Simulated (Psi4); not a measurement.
ClTl, charge +2, singlet, at a GFN2-xTB geometry of the parent state (such geometries of metal compounds can be far from the true shape) (a state made from the parent by changing its charge) (core potentials on Tl); R2SCAN/def2-SVP run with Psi4.

The Psi4 input:
```
memory 2 GB

molecule {
2 1
Tl   -0.00000000   -0.00000000   -0.44980442
Cl    0.00000000    0.00000000    2.14318575
}

set {
  basis def2-svp
}

energy('r2scan')
print_variables()
```

What the program printed (banner, timings and long lists left out):

```
   => Loading Basis Set <=

    Name: DEF2-SVP
    Role: ORBITAL
    Keyword: BASIS

    !!!  WARNING: ECP capability is in beta. Please check occupations closely.  !!!

         ---------------------------------------------------------
                                   SCF
               by Justin Turney, Rob Parrish, Andy Simmonett
                          and Daniel G. A. Smith
                              RKS Reference
         ---------------------------------------------------------

  ==> Geometry <==

    Molecular point group: c2v
    Full point group: C_inf_v

    Geometry (in Angstrom), charge = 2, multiplicity = 1:

       Center              X                  Y                   Z               Mass
    ------------   -----------------  -----------------  -----------------  -----------------
         TL           0.000000000000     0.000000000000    -0.377897189196   204.974427800000
         CL           0.000000000000     0.000000000000     2.215092980804    34.968852682000

  Running in c2v symmetry.

  Rotational constants: A = ************  B =      0.08393  C =      0.08393 [cm^-1]
  Rotational constants: A = ************  B =   2516.18741  C =   2516.18741 [MHz]
  Nuclear repulsion =   72.856529266823259

  Charge       = 2
  Multiplicity = 1
  Electrons    = 36
  Nalpha       = 18
  Nbeta        = 18

  ==> Algorithm <==

  SCF Algorithm Type is DF.
  DIIS enabled.
  MOM disabled.
  Fractional occupation disabled.
  Guess Type is SAD.
  Energy threshold   = 1.00e-06
  Density threshold  = 1.00e-06
  Integral threshold = 1.00e-12

  ==> Primary Basis <==

  Basis Set: DEF2-SVP
    Blend: DEF2-SVP
    Number of shells: 18
    Number of basis functions: 44
    Number of Cartesian functions: 47
    Spherical Harmonics?: true
    Max angular momentum: 2

  Core potential: DEF2-SVP
    Number of shells: 4
    Number of ECP primitives: 26
    Number of ECP core electrons: 60
    Max angular momentum: 3

  ==> DFT Potential <==

   => LibXC <=

    Version 7.1.2
    S. Lehtola, C. Steigemann, M. J. T. Oliveira, and M. A. L. Marques,  SoftwareX 7, 1–5 (2018) (10.1016/j.softx.2017.11.002)

   => Composite Functional: R2SCAN <=

    r2SCAN Meta-GGA XC Functional  (0.1021/acs.jpclett.0c02405)
    J. W. Furness, A. D. Kaplan, J. Ning, J. P. Perdew, J. Sun  J. Phys. Chem. Lett.  11, 8208–8215, 2020

    Deriv               =              1
    GGA                 =           TRUE
    Meta                =           TRUE

    Exchange Hybrid     =          FALSE
    MP2 Hybrid          =          FALSE

   => Exchange Functionals <=

    1.0000   XC_MGGA_X_R2SCAN

   => Correlation Functionals <=

    1.0000   XC_MGGA_C_R2SCAN

   => LibXC Density Thresholds  <==

    XC_MGGA_C_R2SCAN:  1.00E-15
    XC_MGGA_X_R2SCAN:  1.00E-11

   => Molecular Quadrature <=

    Radial Scheme          =       TREUTLER
    Pruning Scheme         =           NONE
    Nuclear Scheme         =       TREUTLER

    Blocking Scheme        =         OCTREE
    BS radius alpha        =              1
    Pruning alpha          =              1
    Radial Points          =             75
    Spherical Points       =            302
    Total Points           =          41595
    Total Blocks           =            408
    Max Points             =            252
    Max Functions          =             44
    Weights Tolerance      =       1.00E-15

   => Loading Basis Set <=

    Name: (DEF2-SVP AUX)
    Role: JKFIT
    Keyword: DF_BASIS_SCF

  ==> Integral Setup <==

  SCF_SUBTYPE=INCORE selected. In-core MEM_DF algorithm will be used.
  Using in-core AOs.

  ==> MemDFJK: Density-Fitted J/K Matrices <==

    J tasked:                   Yes
    K tasked:                    No
    wK tasked:                   No
    Algorithm:                 Core
    Schwarz Cutoff:           1E-12
    Mask sparsity (%):       0.8264
    Fitting Condition:        1E-10

   => Auxiliary Basis Set <=

  Basis Set: (DEF2-SVP AUX)
    Blend: DEF2-UNIVERSAL-JKFIT
[...]
    NB   [    10,    1,    3,    4 ]

   @DF-RKS iter  83:  -631.67310702333816   -2.07242e-02   2.71678e-03 DIIS/ADIIS
    Occupation by irrep:
             A1    A2    B1    B2
    DOCC [    10,    1,    4,    3 ]
    NA   [    10,    1,    4,    3 ]
    NB   [    10,    1,    4,    3 ]

   @DF-RKS iter  84:  -631.48357051149480    1.89537e-01   1.05769e-02 DIIS/ADIIS
   @DF-RKS iter  85:  -631.48382678586768   -2.56274e-04   1.05552e-02 DIIS/ADIIS
   @DF-RKS iter  86:  -631.48369586238175    1.30923e-04   1.05664e-02 DIIS/ADIIS
   @DF-RKS iter  87:  -631.48000365668952    3.69221e-03   1.08772e-02 DIIS/ADIIS
    Occupation by irrep:
             A1    A2    B1    B2
    DOCC [    10,    1,    3,    4 ]
    NA   [    10,    1,    3,    4 ]
    NB   [    10,    1,    3,    4 ]

   @DF-RKS iter  88:  -631.48290540313121   -2.90175e-03   1.06343e-02 DIIS/ADIIS
   @DF-RKS iter  89:  -631.48448837247975   -1.58297e-03   1.05055e-02 DIIS/ADIIS
   @DF-RKS iter  90:  -631.48530605625922   -8.17684e-04   1.04315e-02 DIIS/ADIIS
    Occupation by irrep:
             A1    A2    B1    B2
    DOCC [    10,    1,    4,    3 ]
    NA   [    10,    1,    4,    3 ]
    NB   [    10,    1,    4,    3 ]

   @DF-RKS iter  91:  -631.48523499383941    7.10624e-05   1.04336e-02 DIIS/ADIIS
    Occupation by irrep:
             A1    A2    B1    B2
    DOCC [     9,    1,    4,    4 ]
    NA   [     9,    1,    4,    4 ]
    NB   [     9,    1,    4,    4 ]

   @DF-RKS iter  92:  -631.48465025990936    5.84734e-04   1.04857e-02 DIIS/ADIIS
   @DF-RKS iter  93:  -631.58775456956391   -1.03104e-01   1.20076e-02 DIIS/ADIIS
   @DF-RKS iter  94:  -631.35632843627900    2.31426e-01   2.18117e-02 DIIS/ADIIS
   @DF-RKS iter  95:  -631.46392470063790   -1.07596e-01   1.80971e-02 DIIS/ADIIS
   @DF-RKS iter  96:  -631.61928951661446   -1.55365e-01   9.63003e-03 DIIS/ADIIS
   @DF-RKS iter  97:  -631.63170563896324   -1.24161e-02   8.57698e-03 DIIS/ADIIS
    Occupation by irrep:
             A1    A2    B1    B2
    DOCC [    10,    1,    4,    3 ]
    NA   [    10,    1,    4,    3 ]
    NB   [    10,    1,    4,    3 ]

   @DF-RKS iter  98:  -631.67254418297614   -4.08385e-02   2.88837e-03 DIIS/ADIIS
   @DF-RKS iter  99:  -631.48384769057100    1.88696e-01   1.05586e-02 DIIS/ADIIS
    Occupation by irrep:
             A1    A2    B1    B2
    DOCC [    10,    1,    3,    4 ]
    NA   [    10,    1,    3,    4 ]
    NB   [    10,    1,    3,    4 ]

   @DF-RKS iter 100:  -631.48331932391045    5.28367e-04   1.06039e-02 DIIS/ADIIS

PsiException: Could not converge SCF iterations in 100 iterations.

  Failed to converge.

Traceback (most recent call last):
  File "psi4", line 375, in <module>
  File "<string>", line 22, in <module>
  File "site-packages/psi4/driver/driver.py", line 533, in energy
  File "site-packages/psi4/driver/procrouting/proc.py", line 2760, in run_scf
  File "site-packages/psi4/driver/procrouting/proc.py", line 2047, in scf_helper
  File "site-packages/psi4/driver/procrouting/scf_proc/scf_iterator.py", line 93, in scf_compute_energy
  File "site-packages/psi4/driver/procrouting/scf_proc/scf_iterator.py", line 86, in scf_compute_energy
  File "site-packages/psi4/driver/procrouting/scf_proc/scf_iterator.py", line 609, in scf_iterate

psi4.driver.p4util.exceptions.SCFConvergenceError: Could not converge SCF iterations in 100 iterations.

Printing out the relevant lines from the Psithon --> Python processed input file:
    Tl   -0.00000000   -0.00000000   -0.44980442
    Cl    0.00000000    0.00000000    2.14318575
    """)
    core.IO.set_default_namespace("")
    core.set_global_option("BASIS", "def2-svp")
--> energy('r2scan')
    print_variables()

!-------------------------------------------------------!
!                                                       !
!  Could not converge SCF iterations in 100 iterations. !
!                                                       !
!-------------------------------------------------------!
```

The run did not converge; its last values are not results.
